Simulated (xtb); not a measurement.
Input for xtb:
```
$ xtb mol.xyz --gfn 1 --uhf 1 --gbsa thf --json

# file mol.xyz
15

C     -2.77305369    -0.08930861     0.15777734
O     -1.73653823     0.61850538    -0.47369518
C     -0.45150274     0.26462858    -0.21128690
C      0.56983971     0.95387277    -0.82654777
C      1.89273125     0.71169442    -0.66007478
C      2.26777463    -0.32046935     0.20500191
C      1.28276819    -1.04249024     0.84701157
C     -0.06077755    -0.76540013     0.65151389
H     -3.69720812     0.36304611    -0.19889193
H     -2.72260331     0.00669117     1.24778244
H     -2.76288540    -1.15013472    -0.11501725
H      2.64320398     1.29210740    -1.17494675
H      3.31299291    -0.54068682     0.36104075
H      1.55711830    -1.84343879     1.51879527
H     -0.80499138    -1.35079208     1.17042731
```

### Question
Estimate the total energy that GFN1-xTB with GBSA(thf) (xtb) returns for this input.

### Answer
-23.1698 Eh

### Question
What are the computed Mulliken partial charges in atom order (GFN1-xTB with GBSA(thf))?

### Answer
C1 0.16, O2 -0.43, C3 0.26, C4 -0.11, C5 -0.01, C6 -0.04, C7 -0.03, C8 -0.09, H9 0.05, H10 0.03, H11 0.03, H12 0.04, H13 0.04, H14 0.04, H15 0.05

### Question
Predict the dipole moment from GFN1-xTB with GBSA(thf).

### Answer
3.00 D
